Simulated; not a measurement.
Values are calculated unless marked as measured or tabulated.
All-electron atom: Db2+ in [Rn] 5f14 6d2 7s1.

Level of theory: Dirac Kohn-Sham, RPBE, spin-unpolarised, spherical densities, point nucleus; open shells are shared between the two j in proportion to 2j + 1 (a radial shooting solver on a logarithmic mesh with Libxc functionals).

Energy parts (eV):
part                       energy
total                 -1082828.80
kinetic                1466979.80
electron-nucleus      -2925253.28
Hartree                 392291.81
exchange-correlation    -16847.12

Orbitals (lengths in bohr, moments of r in powers of bohr; r(90%) holds 90 % of the orbital's charge):
| orbital | occ. | eigenvalue (eV) | r(90%) | <r> |
|---|---|---|---|---|
| 1s1/2 | 2 | -161837.3 | 0.0208 | 0.01100 |
| 2s1/2 | 2 | -31899.90 | 0.0727 | 0.04529 |
| 2p1/2 | 2 | -30849.17 | 0.0621 | 0.03589 |
| 2p3/2 | 4 | -23256.05 | 0.0784 | 0.04810 |
| 3s1/2 | 2 | -8390.496 | 0.177 | 0.1191 |
| 3p1/2 | 2 | -7920.838 | 0.169 | 0.1111 |
| 3p3/2 | 4 | -6111.343 | 0.199 | 0.1328 |
| 3d3/2 | 4 | -5423.886 | 0.177 | 0.1136 |
| 3d5/2 | 6 | -5092.108 | 0.185 | 0.1197 |
| 4s1/2 | 2 | -2312.843 | 0.367 | 0.2563 |
| 4p1/2 | 2 | -2094.935 | 0.367 | 0.2530 |
| 4p3/2 | 4 | -1593.066 | 0.423 | 0.2937 |
| 4d3/2 | 4 | -1265.463 | 0.423 | 0.2862 |
| 4d5/2 | 6 | -1179.591 | 0.438 | 0.2974 |
| 4f5/2 | 6 | -748.1689 | 0.425 | 0.2781 |
| 4f7/2 | 8 | -723.6479 | 0.433 | 0.2835 |
| 5s1/2 | 2 | -567.3128 | 0.726 | 0.5151 |
| 5p1/2 | 2 | -475.3188 | 0.750 | 0.5284 |
| 5p3/2 | 4 | -339.8212 | 0.869 | 0.6120 |
| 5d3/2 | 4 | -209.2795 | 0.956 | 0.6600 |
| 5d5/2 | 6 | -189.6157 | 0.996 | 0.6873 |
| 5f5/2 | 6 | -42.3140 | 1.38 | 0.8867 |
| 5f7/2 | 8 | -38.9799 | 1.42 | 0.9126 |
| 6s1/2 | 2 | -101.1440 | 1.57 | 1.110 |
| 6p1/2 | 2 | -72.1299 | 1.75 | 1.217 |
| 6p3/2 | 4 | -49.2093 | 2.13 | 1.476 |
| 6d3/2 | 0.8 | -19.4037 | 3.17 | 2.093 |
| 6d5/2 | 1.2 | -17.9034 | 3.37 | 2.223 |
| 7s1/2 | 1 | -20.5407 | 3.97 | 2.769 |

The highest occupied level is 6d5/2 at -17.903 eV. The density falls to 0.001 e/bohr^3 at r = 4.12 bohr.

Run time: the run behind this took 0.26 s (wall time) on one thread (processor not recorded).
